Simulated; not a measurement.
CH7NSi2 (`N[SiH]1C[SiH2]1`). Charge 0, multiplicity 1.

```xyz
11

N     1.158    0.250   -1.622
Si   -0.060   -0.493   -0.676
C     0.209   -0.481    1.191
Si   -1.216    0.727    0.811
H     0.910    0.918   -2.332
H     2.014   -0.231   -1.846
H    -0.622   -1.776   -1.175
H     1.126   -0.019    1.551
H    -0.033   -1.383    1.751
H    -2.561    0.329    1.292
H    -0.925    2.160    1.055
```

Problem. What are the harmonic wavenumbers in cm⁻¹ at PBE0-D4/def2-TZVP (finite differences of forces, unscaled)? (An estimate is asked.)

Solution. The calculation gave: 131, 139, 236, 308, 387, 433, 471, 507, 605, 647, 709, 750, 802, 853, 863, 882, 916, 932, 1355, 1578, 2198, 2229, 2249, 3113, 3191, 3605, 3703.

Problem. Is this a minimum?

Solution. Yes, all 27 modes are real.

Problem. Give the ideal-gas thermochemistry at 298.15 K and 1 bar (rigid rotor, harmonic oscillator; point group C1, symmetry number 1).

Solution. Zero-point energy 202.1 kJ/mol; H(298) − E = 223.0 kJ/mol; entropy 334.3 J/(mol·K), of which translation 164.9, rotation 108.7, vibration 60.8; G(298) − E = 123.4 kJ/mol.

Problem. And at 400, 500, 600, 800 and 1000 K?

Solution. 
```json
{"T (K)": "400", "H − E (kJ/mol)": "236.1", "S (J/mol/K)": "371.7", "G − E (kJ/mol)": "87.4"}
{"T (K)": "500", "H − E (kJ/mol)": "250.8", "S (J/mol/K)": "404.5", "G − E (kJ/mol)": "48.5"}
{"T (K)": "600", "H − E (kJ/mol)": "267.0", "S (J/mol/K)": "434.1", "G − E (kJ/mol)": "6.6"}
{"T (K)": "800", "H − E (kJ/mol)": "302.8", "S (J/mol/K)": "485.3", "G − E (kJ/mol)": "-85.5"}
{"T (K)": "1000", "H − E (kJ/mol)": "341.8", "S (J/mol/K)": "528.8", "G − E (kJ/mol)": "-187.0"}
```

Wall times of runs on this molecule (11 atoms): PBE0-D4/def2-TZVP relaxation, 36 s; PBE0-D4/def2-TZVP vibrational analysis, 2.1 min. They ran on 2 threads of Intel Xeon Platinum 8581C. The hosts were shared, so the times are rough. The program was a development build.
